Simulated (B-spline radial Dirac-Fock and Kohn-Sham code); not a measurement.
**Elastic and transport cross sections of roentgenium for electrons**

Model: relativistic (Dirac) partial waves in the static field of the Dirac-Fock atom with Furness-McCarthy exchange, without polarisation or absorption potentials. Program: a radial atomic solver. Below a few hundred eV the neglected polarisation potential matters, most of all at small angles. σ_tr1 and σ_tr2 weight the cross section with 1 − P₁ and 1 − P₂ of cos θ; "backward" is the share scattered beyond 90°.

```tsv
energy (eV)	σ (a₀²)	σ_tr1 (a₀²)	σ_tr2 (a₀²)	σ/σ_tr1	backward (%)
50	41.4	14.7	22.1	2.81	13
51.2	41.5	14.2	21.8	2.92	13
83.3	42.4	8.01	13.3	5.29	5.9
100	40.8	9.68	10.9	4.22	9.4
127	31.0	12.8	9.81	2.42	20
143	?	?	?	?	?
145	24.0	11.9	8.85	2.01	25
153	21.8	11.2	8.28	1.95	26
154	21.5	11.1	8.20	1.95	26
155	21.3	11.0	8.13	1.94	26
164	19.4	10.0	7.46	1.94	27
180	17.1	8.44	6.37	2.03	26
184	16.7	8.10	6.13	2.07	26
200	15.6	6.92	5.33	2.25	24
```

**Question.** Fill in the row for 143 eV.

**Answer.** σ = 24.7 a₀², σ_tr1 = 12.1 a₀², σ_tr2 = 8.98 a₀², σ/σ_tr1 = 2.04, backward 24 %. The ratio σ/σ_tr1 is roughly the number of elastic collisions that randomise the direction.

Values without a named source are computed, but for edge energies of neutral atoms, which are taken from tables.
